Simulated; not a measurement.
**CHAlSeZn: where a starting geometry ends**

The starting geometry of this gas-phase triplet was optimised with GFN2-xTB.

```xyz
5

C    -1.1793    0.0299   -1.6564
Al   -0.5287   -0.4530    0.0610
Se    0.2239   -1.0144    2.0629
Zn    0.7220   -0.9426   -2.3196
H    -1.9972    0.5218   -2.1827
```

Question: Predict what becomes of its bonds when it is optimised with BLYP-D3(BJ)/def2-SVP.

Answer: A bond breaks, giving a structure given below by its coordinates. Contacts that open: Al2–Zn4 (2.73 → 3.49 Å).

The energy falls by 0.49 eV over 10 steps:

| step | E − E(last) (eV) |
| --- | --- |
| 1 | 0.492 |
| 2 | 0.295 |
| 3 | 0.083 |
| 4 | 0.046 |
| 5 | 0.042 |
| 6 | 0.008 |
| 7 | 0.001 |
| 8 | 0.000 |
| 9 | 0.000 |
| 10 | 0.000 |

Final geometry (Å):

```yaml
atoms:
  - { symbol: C, position_ang: [-0.8468, -0.1509, -1.5799] }
  - { symbol: Al, position_ang: [-0.5928, -0.4332, 0.2748] }
  - { symbol: Se, position_ang: [-0.0290, -0.8993, 2.3226] }
  - { symbol: Zn, position_ang: [0.4411, -0.7400, -3.0444] }
  - { symbol: H, position_ang: [-1.7319, 0.3650, -2.0080] }
```

The end wasn't checked by frequencies. Open shells are spin-unrestricted. The triplet needn't be the ground state. Run with an electronic-structure code, 2.3 min on 1 thread of Arm Neoverse N1, with other jobs on the host.
